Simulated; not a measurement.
Reactions of `[F][Ge]([F])([F])[SH]`.

Isolated molecules relaxed with PBE0-D4/def2-TZVP; ΔE leaves out vibrations. CCSD(T)/CBS is the MP2 limit (def2-TZVPP, def2-QZVPP) plus CCSD(T) − MP2 in def2-TZVPP, frozen cores. This one scheme is used for every species. Double bonds are as drawn, so ΔE can hold a change between cis and trans. For Ge outer-core shells are correlated without core-valence functions, which leaves a few kJ/mol of doubt a bond. Scalar relativity is left out up to krypton. Each species was taken in one conformer, which may not be the lowest.

(1) Order these by ΔE at CCSD(T)/CBS, lowest first. (Estimate.)
A. `[F][Ge]([F])([F])[SH]` + `O/C=C(/S)Cl` → `[F][Ge]([F])([SH])[SH]` + `O/C=C(/F)Cl`
B. `[F][Ge]([F])([F])[SH]` + HCl → `[F][Ge]([F])([F])[Cl]` + H₂S
C. `[F][Ge]([F])([F])[SH]` + `N1[SiH2]P1` → `[F][GeH]([F])[F]` + `SP1N[SiH2]1`
D. `[F][Ge]([F])([F])[SH]` + `C[Si](O)(S)Cl` → `[CH3][Ge]([F])([F])[F]` + `O[Si](S)(S)Cl`
E. `[F][Ge]([F])([F])[SH]` + `O[SiH2][GeH3]` → `[F][Ge]([F])([F])[GeH3]` + `O[SiH2]S`
F. `[F][Ge]([F])([F])[SH]` + `[CH3][GeH2][C]#N` → `N#[C][Ge]([F])([F])[F]` + `[CH3][GeH2][SH]`
G. `[F][Ge]([F])([F])[SH]` + `[SH][GeH]` → `[F][Ge]([F])([SH])[SH]` + `[F][GeH]`

Largest T1 diagnostic: 0.015, for `SP1N[SiH2]1`.

Results:

(1) E (-56.7 kJ/mol), D (-21.6 kJ/mol), B (-11.8 kJ/mol), C (+5.9 kJ/mol), G (+17.1 kJ/mol), F (+39.8 kJ/mol), A (+70.5 kJ/mol).

Wall-clock times of runs on species here (2 to 10 atoms): PBE0-D4/def2-TZVPP single point (21 runs), 0.2 to 7 s each; PBE0-D4/def2-TZVP vibrational analysis (20 runs), 1.5 s to 4.5 min each. They ran on 2 to 4 threads of various AMD EPYC, Arm Neoverse and Intel Xeon processors (where recorded). Some hosts were shared, and the program was a development build.
